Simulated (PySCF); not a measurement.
# Finite-field polarisability of Rn (radon, neutral)

[Rn], closed-shell 1S. Computed with PySCF 2.14 in def2-TZVPPD with the def2 core potential (60 electrons), with a scalar-relativistic core potential. Frozen: 5s2 5p6 5d10. Energy changes in a uniform field (μhartree):

| axis | F (au) | HF | MP2 | CCSD | CCSD(T) |
| --- | --- | --- | --- | --- | --- |
| x | 0.0025 | -102.624 | -104.239 | -104.198 | -104.542 |
| x | 0.005 | -410.601 | -417.078 | -416.915 | -418.293 |

Problem. Derive α along x at CCSD(T) from the two fields.

Solution. With ΔE = −αF²/2 − γF⁴/24, α = −(16 ΔE(F) − ΔE(2F))/(6F²) = 33.45 bohr³.

Problem. And the mean polarisability at each level?

Solution. HF 32.84, MP2 33.35, CCSD 33.34, CCSD(T) 33.45 bohr³. Reference: 35 ± 2 bohr³ (recommended; Schwerdtfeger and Nagle, table of static dipole polarizabilities (2023 update)).
